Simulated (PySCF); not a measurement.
Molfile (atoms numbered from 1):
```
C6H10O3
     RDKit          3D

 19 19  0  0  0  0  0  0  0  0999 V2000
   -2.6095   -0.2584    0.4997 C   0  0  0  0  0  0  0  0  0  0  0  0
   -1.7916    1.0040    0.1832 C   0  0  2  0  0  0  0  0  0  0  0  0
   -2.4892    1.8843   -0.6523 O   0  0  0  0  0  0  0  0  0  0  0  0
   -0.5010    0.5702   -0.5012 C   0  0  0  0  0  0  0  0  0  0  0  0
   -0.3415    0.6734   -1.6929 O   0  0  0  0  0  0  0  0  0  0  0  0
    0.3655    0.0427    0.3512 O   0  0  0  0  0  0  0  0  0  0  0  0
    1.5843   -0.4559   -0.1665 C   0  0  0  0  0  0  0  0  0  0  0  0
    2.8486   -0.0028    0.4945 C   0  0  0  0  0  0  0  0  0  0  0  0
    2.3415   -1.3991    0.7095 C   0  0  0  0  0  0  0  0  0  0  0  0
   -2.0611   -0.8958    1.1872 H   0  0  0  0  0  0  0  0  0  0  0  0
   -3.5542    0.0338    0.9495 H   0  0  0  0  0  0  0  0  0  0  0  0
   -2.8152   -0.8074   -0.4171 H   0  0  0  0  0  0  0  0  0  0  0  0
   -1.5578    1.5350    1.1124 H   0  0  0  0  0  0  0  0  0  0  0  0
   -2.2212    1.6915   -1.5646 H   0  0  0  0  0  0  0  0  0  0  0  0
    1.5529   -0.5978   -1.2398 H   0  0  0  0  0  0  0  0  0  0  0  0
    2.7561    0.6944    1.3122 H   0  0  0  0  0  0  0  0  0  0  0  0
    3.7176    0.1503   -0.1257 H   0  0  0  0  0  0  0  0  0  0  0  0
    2.8577   -2.2231    0.2429 H   0  0  0  0  0  0  0  0  0  0  0  0
    1.9084   -1.6300    1.6697 H   0  0  0  0  0  0  0  0  0  0  0  0
  1  2  1  0
  2  3  1  0
  2  4  1  0
  4  5  2  0
  4  6  1  0
  6  7  1  0
  7  8  1  0
  8  9  1  0
  9  7  1  0
  1 10  1  0
  1 11  1  0
  1 12  1  0
  2 13  1  1
  3 14  1  0
  7 15  1  0
  8 16  1  0
  8 17  1  0
  9 18  1  0
  9 19  1  0
M  END
```

- PBE0/pcSseg-1 with gauge-including orbitals
- GFN2-xTB geometry
- program: PySCF 2.14.0 with density-fitted response routines
- relativity neglected, fast rotation and ring inversion assumed for equivalent nuclei, a single conformation, in vacuum

References, each an isolated molecule treated in the same way: $^{13}$C (186.93 ppm) and $^{1}$H (31.72 ppm) vs TMS; H2O for $^{17}$O (336.08 ppm).

| atoms | nucleus | count | δ (ppm) |
| --- | --- | --- | --- |
| H18 | $^{1}$H | 1 | 0.72 |
| H15 | $^{1}$H | 1 | 5.12 |
| C1 | $^{13}$C | 1 | 25.6 |
| O5 | $^{17}$O | 1 | 396.0 |
| H17 | $^{1}$H | 1 | 0.72 |
| C8 | $^{13}$C | 1 | 8.1 |
| H19 | $^{1}$H | 1 | 0.94 |
| H10/H11/H12 | $^{1}$H | 3 | ? |
| C2 | $^{13}$C | 1 | ? |
| O6 | $^{17}$O | 1 | ? |
| O3 | $^{17}$O | 1 | 43.0 |
| H14 | $^{1}$H | 1 | 2.54 |
| H13 | $^{1}$H | 1 | 4.21 |
| C9 | $^{13}$C | 1 | ? |
| H16 | $^{1}$H | 1 | 0.81 |
| C4 | $^{13}$C | 1 | ? |
| C7 | $^{13}$C | 1 | 51.0 |

Task: Complete the table.

Result: 
- C4: 185.8 ppm, ester carbonyl carbon; it is a carbonyl in resonance with an O or N lone pair, the region of acids, esters and amides
- C2: 71.1 ppm, sp3 CH bonded to O, α to a carbonyl; pulled downfield by the heteroatom
- C9: 6.7 ppm, three-membered-ring carbon; carbons of three-membered rings are unusually shielded
- H10/H11/H12: 1.31 ppm, hydrogen on a methyl carbon
- O6: 209.2 ppm, ester alkoxy oxygen

OH/NH shifts are gas-phase values; hydrogen bonding in solution moves them, usually downfield. Shifts are as computed. Against solution values, carbons near 30 ppm lie about +3 ppm off and those near 130 ppm about +5 ppm. Of 1211 compounds with measured shifts, 218 miss one by over three times the rms of a fit or turn the order of signals round; such compounds aren't used in these exercises. Unscaled 17O shifts of doubly bonded oxygen tend to come out too high, by tens of ppm or more. Experimental scales use liquid or dissolved standards, which lie at an offset from isolated H2O (liquid H2O: subtract about 36 ppm).

Cost: the PBE0/pcSseg-1 NMR shielding run behind this (19 atoms in its input) needed 1.9 min of wall time on one thread (processor not recorded).
